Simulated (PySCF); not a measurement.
## Computed structure and properties of Ra2H4

System: Ra2H4 (singlet); start: displaced along the imaginary mode (C2v). Method: PySCF 2.14.0, RKS TPSS, Ra CRENBL with ECP78, H def2-SVP; non-relativistic Hamiltonian with scalar-relativistic core potentials where named; density fitting; no spin-orbit coupling.

Input of the relaxation:

```python
mol = gto.M(atom='''
Ra    -0.00000     0.00156     2.07742
Ra     0.00000     0.00156    -2.07742
H      1.65547    -0.10065     0.00000
H     -1.65547    -0.10065    -0.00000
H     -0.00000    -0.25000     4.52881
H      0.00000    -0.25000    -4.52881''',
    basis={'Ra': 'CRENBL', 'H': 'def2-SVP'},
    ecp={'Ra': 'CRENBL'},
    charge=0, spin=0)
mf = dft.RKS(mol, xc='TPSS')
mf.grids.atom_grid = (50, 194)
mf = mf.density_fit()  # fitting sets: Ra AutoAux, H def2-universal-JKFIT
mf.conv_tol = 1e-08; mf.max_cycle = 55
mf.kernel(dm0)  # dm0: converged density of the start geometry
# quasi-Newton relaxation in Cartesian coordinates to a largest gradient under 0.00045 Eh/bohr, steps kept in the point group
```

Run from Python with OMP_NUM_THREADS=2; the lines above give its settings. Where DIIS fails, smearing, a level shift and second-order steps follow.
It took 92 s on 2 threads of Arm Neoverse V1 (shared host), from the converged density of the start.

Course of the relaxation:

```tsv
step	energy above end (eV)	largest force component within the symmetry (eV/Å)
0	0.4545	0.070
1	0.4444	0.069
2	0.4309	0.081
3	0.4137	0.108
4	0.3946	0.144
5	0.3756	0.179
6	0.3095	0.422
7	0.2762	0.422
13	0.0106	0.164
14	0.0036	0.091
15	0.0022	0.088
16	0.0003	0.021
17	0.0001	0.018
18	0.0000	0.008
```
(The steps between are left out.)

Relaxed geometry (C2v):

```xyz
6

Ra    0.0000    0.5784    2.1020
Ra    0.0000    0.5784   -2.1020
H     1.4693    0.6492    0.0000
H    -1.4693    0.6492    0.0000
H     0.0000   -1.5767    3.1155
H     0.0000   -1.5767   -3.1155
```

| contact | Å |
| --- | --- |
| Ra1–H3 (H) | 2.566 |
| Ra1–H4 (H) | 2.566 |
| Ra1–H5 (H) | 2.381 |
| Ra2–H6 (H) | 2.381 |

On the finer grid (75, 302):

```yaml
HOMO: -4.05 eV
LUMO: -1.60 eV
Dipole_about_the_centre_of_mass: 11.55 D
Set_of_Mulliken_populations_of_Ra1_outside_the_core_potential: s 2.46, p 6.04, d 0.55
D3_BJ_dispersion_energy_not_in_the_energies: -0.108 eV
```

```tsv
atom	Mulliken (e)	Löwdin (e)	spin (e)
Ra1	0.95	0.63	0.00
Ra2	0.95	0.63	0.00
H3	-0.53	-0.30	0.00
H4	-0.53	-0.30	0.00
H5	-0.43	-0.33	0.00
H6	-0.43	-0.33	0.00
```

No frequency check is given for this geometry.

Taking off one H (charge -1, singlet; the rest: singlet) in vacuum, both parts rigid, costs 8.39 eV; the small basis without counterpoise inflates it. Most of it is the attraction of opposite charges; other ways to part are cheaper, and one spin state was tried for the rest.

Rigid scan of H along the line from its metal:

(distance to H3 (Å), energy (eV)): (2.27, 0.177), (2.37, 0.071), (2.47, 0.016), (2.57, 0.000), (2.67, 0.013), (2.77, 0.050), (2.97, 0.168), (3.27, 0.397), (3.67, 0.698), (4.17, 1.026)

One start shape was tried, so this needn't be the lowest isomer.
